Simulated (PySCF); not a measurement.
C6H12N (doublet state).
Numbering: `[CH3:1][C@@H:2]([NH2:3])[C@@H:4]1[CH:5][CH2:6][CH2:7]1` (hydrogens: H8, H9, H10 on C1; H11 on C2; H12, H13 on N3; H14 on C4; H15 on C5; H16, H17 on C6; H18, H19 on C7)

Geometry (GFN2-xTB, Å), atoms numbered from 1 in this order:
```
atom  x, y, z in Å
C1    -1.3936   -1.1310    0.0986
C2    -1.1504    0.1935   -0.6169
N3    -1.9320    1.2316    0.0236
C4     0.3660    0.5452   -0.7041
C5     1.2778   -0.5412   -1.1215
C6     2.0242   -0.5583    0.1594
C7     1.1469    0.6190    0.6284
H8    -1.0823   -1.0766    1.1385
H9    -0.8370   -1.9253   -0.3913
H10   -2.4540   -1.3659    0.0736
H11   -1.5178    0.1024   -1.6467
H12   -1.6238    1.3634    0.9812
H13   -1.8289    2.1154   -0.4624
H14    0.4319    1.4636   -1.3060
H15    1.2970   -1.1806   -1.9810
H16    1.9216   -1.4729    0.7550
H17    3.0949   -0.3405    0.0874
H18    0.5583    0.4167    1.5207
H19    1.6913    1.5507    0.7711
```

The hyperfine couplings belong to this conformer and change with its torsions.

Computed with UKS B3LYP, pcH-1 on C H N, non-relativistic, mean-field spin-orbit, GIAO in PySCF 2.14.0. Geometry: GFN2-xTB, one conformer, isolated molecule. A GFN2-xTB geometry isn't a minimum of the functional, and hyperfine couplings can be far from their values at a DFT geometry. The SCF solution wasn't tested for stability.

Largest spin populations (Mulliken): C5 (+1.00), C6 (-0.09) and C4 (-0.08). C5 is the only atom above +0.15. The angles at C5 add up to 359.5°, so it is planar; its axial dipolar tensor and the negative coupling of its proton fit spin in a p orbital normal to that plane.

**Question.** McConnell's relation a(H) = Q·ρ ties the coupling of a proton on a planar π carbon to the spin population of that carbon. What Q do the computed values give?

**Answer.** 
| H | C | ρ(C) | a(H) (G) | a/ρ (G) |
| --- | --- | --- | --- | --- |
| H15 | C5 | +0.996 | -21.81 | -21.9 |

One proton gives one ratio, Q = -21.9 G, and no test of linearity. In every row coupling and population have opposite signs.

**Question.** List the C–H protons on four-coordinate carbons next to a three-coordinate spin centre, with their couplings and θ (C–H bond against the normal to the plane of the centre's neighbours, projected along the bond that joins the two).

**Answer.** 
```
β H  on  centre  θ (°)  cos²θ   a (G)
H14  C4      C5     26   0.81  +38.58
H16  C6      C5     26   0.80  +42.11
H17  C6      C5     27   0.79  +40.54
```

Couplings in gauss use g_iso = 2.0027.

Timing: the PySCF run behind this (19 atoms in its input) took 76 s of wall time on one thread of Arm Neoverse V1, with a peak memory of 0.98 GiB. The host was shared, so the time is rough.
